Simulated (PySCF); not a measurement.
Correlation energy of Cm⁸⁴⁺ (curium, charge +84)

[Ne] 3s2, closed-shell 1S. All numbers are calculated (PySCF 2.14, scalar relativity by spin-free X2C-1e, in an uncontracted even-tempered set (16 s from 32 bohr⁻², ratio 2.5; 13 p from 42 bohr⁻², ratio 2.5; 4 d from 150 bohr⁻², ratio 2.7; 4 f from 230 bohr⁻², ratio 2.7)). Frozen: 1s2; 10 electrons correlated; the 18 highest virtual orbitals of each spin left out.

```tsv
level	correlation energy (mhartree)
CCSD	-509.43
(T)	-0.13
CCSD(T)	-509.56
```

Diagnostics: T1 = 4.6e-05, D1 = 0.0001, largest double amplitude 0.016.

Cost of the coupled-cluster step: roughly 7 core-seconds, for 10 correlated electrons.

At this charge the one-electron X2C treatment keeps the bare 1/r₁₂, with no two-electron picture change or Breit term. The effect here is smaller than on the frozen 1s shell; and a scalar Hamiltonian misses the large spin-orbit splitting of the p shells, which matters for ns² → np² pairs.
